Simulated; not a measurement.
Species: the radium ion Ra66+. Configuration: [Ne] 3s1 3p6 3d4 4p1 (not the ground configuration). Calculated with a radial shooting solver on a logarithmic mesh with Libxc functionals: scalar-relativistic Kohn-Sham, exchange-only B88, spin-polarised, spherical densities, finite nucleus; open shells are filled with parallel spins first (spin-orbit coupling, left out, can overturn this in heavy ions); Fermi nuclear charge, rms radius 5.7211 fm.

Normalised radial functions P(r) = r R(r), r in bohr:

```
   r/bohr * 2p down, o 3d up (the largest magnitude, 4.06, reaches the edge; | marks zero, & curves that meet)
 0.001637 o*
 0.002327 o *
 0.003309 o  *
 0.004705 o    *
  0.00669 o        *
 0.009513 o              *
  0.01353 |o                      *
  0.01923 |  o                               *
  0.02757 |     o                                        *
   0.0392 |           o                                          *
  0.05574 |                     o                             *
  0.07925 |                                o    *
   0.1127 |                 *                   o
   0.1602 |    *                          o
   0.2278 |*               o
    0.324 *    o
   0.4606 &
    0.655 &
   0.9314 &
```

2p down: eigenvalue -21069 eV, 0 radial nodes, <r> = 0.0559 bohr, 90 % of the charge inside 0.0913 bohr. 3d up: eigenvalue -7632.8 eV, 0 radial nodes, <r> = 0.136 bohr, 90 % of the charge inside 0.207 bohr.

Cost: the run behind this took 0.1 s (wall time) on one thread (processor not recorded).
